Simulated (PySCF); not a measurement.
Mayer bond orders and bond lengths

Species: [RuCp(CO)2(NCH)]+, C8H6NO2Ru (charge +1 and singlet state).
Structure used (PBE0-D3(BJ)/def2-SVP), in Å, numbered top down from 1:
```
atom  x, y, z in Å
Ru1    0.0628    0.1938   -0.4382
C2     0.4168   -1.0043    1.4157
C3    -0.9336   -0.5015    1.4397
C4    -0.8716    0.9118    1.4626
C5     0.5066    1.3055    1.4066
C6     1.2938    0.1066    1.4251
H7     0.7122   -2.0529    1.4186
H8    -1.8412   -1.1043    1.4603
H9    -1.7263    1.5882    1.4911
H10    0.8869    2.3254    1.4460
H11    2.3833    0.0603    1.4188
C12    1.6019    0.4699   -1.5106
O13    2.5561    0.6509   -2.0986
C14   -0.9209    1.4440   -1.4744
O15   -1.5175    2.2272   -2.0401
N16   -0.5461   -1.3394   -1.6070
C17   -0.8960   -2.2180   -2.2603
H18   -1.2235   -3.0463   -2.8776
```

Bond orders from the PBE0/pcSseg-1 (def2-TZVP on Ru) density (PySCF). Isolated species at its PBE0-D3(BJ)/def2-SVP geometry, gas phase. Atoms past krypton carry effective core potentials; spin–orbit coupling is left out.

Question: Set the Mayer orders of the bonds between heavy atoms beside their lengths.

Answer: 
| bond | length (Å) | Mayer order |
| --- | --- | --- |
| Ru1–C2 | 2.236 | 0.476 |
| Ru1–C3 | 2.237 | 0.474 |
| Ru1–C4 | 2.236 | 0.437 |
| Ru1–C5 | 2.199 | 0.518 |
| Ru1–C6 | 2.235 | 0.438 |
| Ru1–C12 | 1.896 | 1.050 |
| Ru1–C14 | 1.898 | 1.047 |
| Ru1–N16 | 2.022 | 0.236 |
| C2–C3 | 1.441 | 1.091 |
| C2–C6 | 1.415 | 1.176 |
| C3–C4 | 1.415 | 1.178 |
| C4–C5 | 1.434 | 1.103 |
| C5–C6 | 1.434 | 1.105 |
| C12–O13 | 1.135 | 2.297 |
| C14–O15 | 1.136 | 2.298 |
| N16–C17 | 1.149 | 2.809 |

Bonds between the same two heavy elements. C–Ru: lowest Ru1–C4 and Ru1–C6 (0.437, 2.236 Å), highest Ru1–C12 and Ru1–C14 (1.050, 1.896 Å). C–C: lowest C2–C3 (1.091, 1.441 Å), highest C3–C4 and C2–C6 (1.178, 1.415 Å). C–O: all 2 within 0.02 of one another (2.297 to 2.298). Bonds named together lie within 0.004.

Question: And the bonds to hydrogen?

Answer: C–H: 0.94 to 0.98 (6 bonds).

Question: Sum the orders of all bonds at each heavy atom with more than one neighbour.

Answer: Ru1 4.676, C2 3.722, C3 3.722, C4 3.696, C5 3.705, C6 3.697, C12 3.347, C14 3.345, N16 3.045, C17 3.744. Orders between atoms that aren't bonded are not in these sums.

Mayer orders depend on the basis set.

The PBE0/pcSseg-1 Ru:def2-TZVP NMR shielding run behind this (18 atoms in its input) took 90 s of wall time on one thread of Arm Neoverse V1, with a peak memory of 1.4 GiB. The host was shared, so the time is rough.
